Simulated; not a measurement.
Values are calculated unless marked as measured or tabulated.
The palladium ion Pd3+, 43 electrons, occupied as [Kr] 4d6.75 4f0.25 (fractional occupations, a model configuration). Level of theory: Dirac Kohn-Sham, PBE, spin-unpolarised, spherical densities, point nucleus; open shells are shared between the two j in proportion to 2j + 1 (a radial shooting solver on a logarithmic mesh with Libxc functionals).

Spin-orbit splittings of the eigenvalues, e(l+1/2) - e(l-1/2), with zeta = 2 splitting/(2l+1) and mean radii in bohr:

shell  occ.  splitting (eV)  zeta (eV)  <r> j=l-1/2  <r> j=l+1/2
2p        6           159.4      106.3       0.1171       0.1221
3p        6           27.79      18.53       0.3711       0.3819
3d       10           5.543      2.217       0.3555       0.3590
4p        6           4.613      3.075        1.002        1.030
4d     6.75          0.5870     0.2348        1.285        1.298
4f     0.25        0.002085  0.0005958        4.117        4.119
5p        0          0.5971     0.3981        2.732        2.795

Cost: the calculation behind this needed 0.17 s on one thread (processor not recorded).
